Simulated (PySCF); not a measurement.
A species of formula C6H16OSSi has this rotational fingerprint, computed with PBE0/pcSseg-1 in PySCF (dipole) on a GFN2-xTB geometry, gas phase:

* Rotational constants: A = 1669, B = 692.5, C = 618.8 MHz
* Dipole components: |μa| = 0.77 D, |μb| = 1.02 D, |μc| = 0.55 D
* Inertial defect: -215.85 u·Å²
* κ: -0.86

Question: Which candidate fits, each taken in the one conformer that was computed?
A. `[CH3:1][O:2][Si:3]([CH3:4])([CH3:5])[CH2:6][CH2:7][CH2:8][SH:9]` with C1–O2–Si3–C4 -65°, O2–Si3–C6–C7 65°, Si3–C6–C7–C8 -71°, C6–C7–C8–S9 -178°, C7–C8–S9–H -62°
B. `[CH3:1][S:2][CH2:3][C@@H:4]([SiH3:5])[C@@H:6]([CH3:7])[CH2:8][OH:9]` with C1–S2–C3–C4 -69°, S2–C3–C4–Si5 174°, C3–C4–C6–C7 158°, C4–C6–C8–O9 -59°, C6–C8–O9–H 169°
C. `[CH3:1][CH2:2][Si@H:3]([O:4][CH:5]([CH3:6])[CH3:7])[S:8][CH3:9]` with C1–C2–Si3–O4 166°, C2–Si3–O4–C5 61°, Si3–O4–C5–C6 84°, C2–Si3–S8–C9 166°
D. `[CH3:1][CH2:2][SiH2:3][C@@H:4]([CH3:5])[CH2:6][S@@:7]([CH3:8])=[O:9]` with C1–C2–Si3–C4 57°, C2–Si3–C4–C5 55°, Si3–C4–C6–S7 171°, C4–C6–S7–C8 -166°
E. `[CH3:1][C:2]([CH3:3])([CH3:4])[C@H:5]([SH:6])[CH2:7][SiH2:8][OH:9]` with C2–C5–S6–H -78°, C2–C5–C7–Si8 -168°, C5–C7–Si8–O9 -64°, C7–Si8–O9–H 39°

Answer: B. It is CSC[C@@H]([SiH3])[C@@H](C)CO, an asymmetric top, point group C1. The candidates at the same level (rigid rotor, commonest isotopes):

```csv
SMILES,A (MHz),B (MHz),C (MHz),μa (D),μb (D),μc (D),Δ (u·Å²),point group,rotor
CC[Si@H](OC(C)C)SC,1327,761.0,559.6,2.36,1.00,0.54,-141.88,C1,asymmetric top
CC[SiH2][C@@H](C)C[S@@](C)=O,2381,489.1,466.1,0.44,2.71,1.27,-161.33,C1,near-prolate asymmetric top
CC(C)(C)[C@H](S)C[SiH2]O,1850,700.7,588.1,2.57,0.94,0.50,-135.08,C1,asymmetric top
CO[Si](C)(C)CCCS,1748,551.5,497.3,3.23,0.03,0.77,-189.27,C1,near-prolate asymmetric top
CSC[C@@H]([SiH3])[C@@H](C)CO,1669,692.5,618.8,0.77,1.02,0.55,-215.85,C1,asymmetric top
```

`CC[Si@H](OC(C)C)SC` has A 21 % too low; `CO[Si](C)(C)CCCS` has B 20 % too low; `CC(C)(C)[C@H](S)C[SiH2]O` has A 11 % too high; `CC[SiH2][C@@H](C)C[S@@](C)=O` has A 43 % too high. No structure here is proved a minimum.

Cost: 5 timed runs behind this (PBE0/pcSseg-1 NMR shielding; inputs of 25 atoms) took 59 to 78 s of wall time each (median 60 s), on one thread of Arm Neoverse V1. The hosts were shared, so the times are rough.
